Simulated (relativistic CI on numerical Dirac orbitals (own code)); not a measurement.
# Line list: Electric-dipole lines, Lr LXXVIII

Method of calculation: Dirac-Coulomb-Breit CI, orbitals from a KLI potential per configuration, model QED (radiative potential, 1s self-energy scaled to tabulated hydrogen-like ionisation energies), unscaled Slater integrals (own radial code, finite nucleus).

Configuration list (outside the closed core [Ne]): 3s²3p⁶3d⁸, 3s²3p⁵3d⁹, 3s²3p⁴3d¹⁰, 3s3p⁶3d⁹, 3p⁶3d¹⁰, 3s3p⁵3d¹⁰, 3s²3p⁶3d⁷4s, 3s²3p⁶3d⁷4p, 3s²3p⁴3d⁹4s, 3s²3p⁶3d⁷4d, 3s²3p⁵3d⁸4s, 3s²3p⁶3d⁷4f, 3s²3p⁴3d⁹4p, 3s²3p⁶3d⁶4s², 3s²3p⁴3d⁹4d, 3s²3p⁵3d⁸4p, 3s3p⁵3d⁹4s, 3s²3p⁶3d⁶4s4p, 3s²3p⁵3d⁸4d, 3s3p⁵3d⁹4p, 3s²3p⁶3d⁶4s4d, 3s²3p⁶3d⁷5s, 3s²3p⁶3d⁶4p², 3s²3p⁵3d⁸4f, 3s²3p⁵3d⁷4s², 3s3p⁶3d⁸4s, 3s²3p⁶3d⁷5p, 3s3p⁵3d⁹4d, 3s²3p⁶3d⁶4p4d, 3s²3p⁶3d⁷5d, 3s²3p⁵3d⁷4s4p, 3s²3p⁶3d⁷5f, 3p⁶3d⁹4s, 3s²3p⁶3d⁷5g, 3s3p⁶3d⁸4p, 3p⁶3d⁹4p. Levels of other configurations are missing.

```tsv
λ vac (nm)	Lower	Upper	A (s⁻¹)	gf	Branching (%)
0.24633	3s²3p⁶3d⁸ ³F4 [1]	3s²3p⁶3d⁷4f ³G°5 [364]	1.00e+15	1.00e+01	100.0
0.24676	3s²3p⁶3d⁸ ¹D2 [2]	3s²3p⁶3d⁷4f ¹F°3 [368]	1.14e+15	7.31e+00	99.0
0.24694	3s²3p⁶3d⁸ ³F4 [1]	3s²3p⁶3d⁷4f ³F°4 [346]	4.76e+14	3.92e+00	99.9
0.24713	3s²3p⁶3d⁸ ³F4 [1]	3s²3p⁶3d⁷4f ³G°5 [341]	2.73e+14	2.75e+00	99.8
0.24747	3s²3p⁶3d⁸ ¹D2 [2]	3s²3p⁶3d⁷4f ¹D°2 [352]	4.76e+14	2.18e+00	99.9
0.24750	3s²3p⁶3d⁸ ³F4 [1]	3s²3p⁶3d⁷4f ³F°4 [331]	4.77e+14	3.94e+00	99.9
0.24765	3s²3p⁶3d⁸ ¹S0 [3]	3s²3p⁶3d⁷4f ³D°1 [384]	9.68e+14	2.67e+00	92.0
0.24794	3s²3p⁶3d⁸ ¹D2 [2]	3s²3p⁶3d⁷4f ³D°2 [339]	2.75e+14	1.27e+00	99.8
0.24813	3s²3p⁶3d⁸ ¹D2 [2]	3s²3p⁶3d⁷4f ³P°1 [333]	6.68e+14	1.85e+00	97.8
0.24837	3s²3p⁶3d⁸ ³F4 [1]	3s²3p⁶3d⁷4f ³D°3 [321]	3.60e+14	2.33e+00	99.7
0.27906	3s²3p⁶3d⁸ ¹G4 [6]	3s²3p⁵3d⁸4s ¹H°5 [226]	1.07e+14	1.37e+00	97.2
0.28035	3s²3p⁶3d⁸ ³F4 [1]	3s²3p⁵3d⁸4s ³G°5 [115]	1.14e+14	1.47e+00	99.4
0.28458	3s²3p⁶3d⁸ ³F4 [1]	3s²3p⁶3d⁷4p ³F°4 [95]	8.04e+13	8.79e-01	91.0
0.30474	3s²3p⁶3d⁸ ³F4 [1]	3s²3p⁶3d⁷4p ³G°5 [71]	5.34e+13	8.18e-01	99.8
0.53830	3s²3p⁶3d⁸ ¹G4 [6]	3s²3p⁵3d⁹ ³F°3 [21]	6.31e+13	1.92e+00	66.6
0.57731	3s²3p⁵3d⁹ ³F°4 [10]	3s3p⁶3d⁹ ³D3 [24]	6.56e+13	2.29e+00	65.4
1.3278	3s²3p⁶3d⁸ ³F4 [1]	3s²3p⁵3d⁹ ³D°3 [12]	7.99e+12	1.48e+00	91.4
1.5414	3s²3p⁶3d⁷4s ⁵F5 [28]	3s²3p⁶3d⁷4p ⁵G°6 [93]	9.89e+12	4.58e+00	100.0
1.5422	3s²3p⁶3d⁷4s ⁵F5 [44]	3s²3p⁶3d⁷4p ⁵G°6 [168]	1.00e+13	4.65e+00	98.0
1.5467	3s²3p⁶3d⁷4s ³H6 [49]	3s²3p⁶3d⁷4p ³I°7 [176]	1.02e+13	5.50e+00	100.0
```

Terms are leading LS components. Brackets give the number of a level in order of energy, since labels repeat. The list gives strong lines, with weight on those to low levels, without lines whose two gauges differ by over a factor of 2.5, among the lowest 400 of 7795 levels, so that lines to higher ones, which can be the strongest, are missing. Levels whose partners in the same complex of configurations lie outside the list can be far off, and so can their lines. Rates are taken at the computed energies, electric ones in the length gauge.

At this charge energies of transitions that change n are usually good to better than 1 %, and those within a shell (Δn = 0) to a few per cent.

LS names give the leading component of a level, which can be under half, so a name can repeat, a term be missing and a line seem to break the LS rules.

The run behind this took 10 s of wall time on one thread (processor not recorded).
